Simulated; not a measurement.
Ionisation ladder of americium, from Am46+ to Am67+. Each ion is in the ground configuration listed by NIST, and IE = E(next ion) - E(this ion). All-electron calculation, scalar-relativistic Kohn-Sham, SCAN, spin-polarised, spherical densities, finite nucleus; open shells are filled with parallel spins first (spin-orbit coupling, left out, can overturn this in heavy ions); meta-GGA in the generalised Kohn-Sham scheme; Fermi nuclear charge, rms radius 5.9048 fm. Program: a radial shooting solver on a logarithmic mesh with Libxc functionals.

species      configuration  E (hartree)  IE, Delta-SCF (eV)  -e(HOMO) (eV)     HOMO  <r> HOMO (bohr)  IE, NIST (eV)    kind  error (eV)
Am46+        [Kr] 4d10 4f3  -29017.1097              2328.5         2290.9    4f up            0.287           2320  theory        +8.5
Am47+        [Kr] 4d10 4f2  -28931.5375              2406.0         2368.1    4f up            0.285           2410  theory        -4.0
Am48+        [Kr] 4d10 4f1  -28843.1179              2484.2         2446.0    4f up            0.282           2480  theory        +4.2
Am49+            [Kr] 4d10  -28751.8246              2906.2         2872.3       4d            0.304           2874  theory       +32.2
Am50+             [Kr] 4d9  -28645.0225              2979.2         2945.1  4d down            0.302           2946  theory       +33.2
Am51+             [Kr] 4d8  -28535.5406              3052.3         3018.1  4d down            0.301           3021  theory       +31.3
Am52+             [Kr] 4d7  -28423.3702              3125.6         3091.4  4d down            0.299           3101  theory       +24.6
Am53+             [Kr] 4d6  -28308.5071              3198.8         3164.7  4d down            0.297           3178  theory       +20.8
Am54+             [Kr] 4d5  -28190.9527              3298.7         3263.2    4d up            0.296           3251  theory       +47.7
Am55+             [Kr] 4d4  -28069.7275              3374.8         3339.2    4d up            0.294           3402  theory       -27.2
Am56+             [Kr] 4d3  -27945.7058              3451.1         3415.4    4d up            0.292           3479  theory       -27.9
Am57+             [Kr] 4d2  -27818.8798              3527.5         3491.7    4d up            0.291           3563  theory       -35.5
Am58+             [Kr] 4d1  -27689.2451              3604.0         3568.2    4d up            0.289           3641  theory       -37.0
Am59+                 [Kr]  -27556.8003              4058.7         4024.8       4p            0.291           3956  theory      +102.7
Am60+    [Ar] 3d10 4s2 4p5  -27407.6461              4133.1         4099.5  4p down            0.290           4033  theory      +100.1
Am61+    [Ar] 3d10 4s2 4p4  -27255.7591              4205.6         4173.0  4p down            0.289           4115  theory       +90.6
Am62+    [Ar] 3d10 4s2 4p3  -27101.2056              4307.9         4273.1    4p up            0.288           4191  theory      +116.9
Am63+    [Ar] 3d10 4s2 4p2  -26942.8948              4383.6         4349.2    4p up            0.286           4642  theory      -258.4
Am64+    [Ar] 3d10 4s2 4p1  -26781.7990              4457.5         4424.1    4p up            0.285           4733  theory      -275.5
Am65+        [Ar] 3d10 4s2  -26617.9907              4977.0         4947.1       4s            0.272           4960  theory       +17.0
Am66+        [Ar] 3d10 4s1  -26435.0885              5066.0         5035.9    4s up            0.271           5050  theory       +16.0
Am67+            [Ar] 3d10  -26248.9155              8148.6         8067.4       3d            0.128           8040  theory      +108.6

Reference values: NIST Atomic Spectra Database (exp. = measured, semi-emp. = semi-empirical, theory = theoretical value adopted there). The ionisation energy per charge of the ion left behind rises most, in proportion, at Am67+ ([Ar] 3d10), from 75.612 to 119.83 eV. Open shells are spherical and high-spin; term and fine-structure splittings are not resolved. Spin-orbit splitting is averaged out at the scalar-relativistic level.

Run times: 23 timed runs behind this needed 0.12 to 1.4 s of wall time each (median 0.17 s), on one thread (processor not recorded).
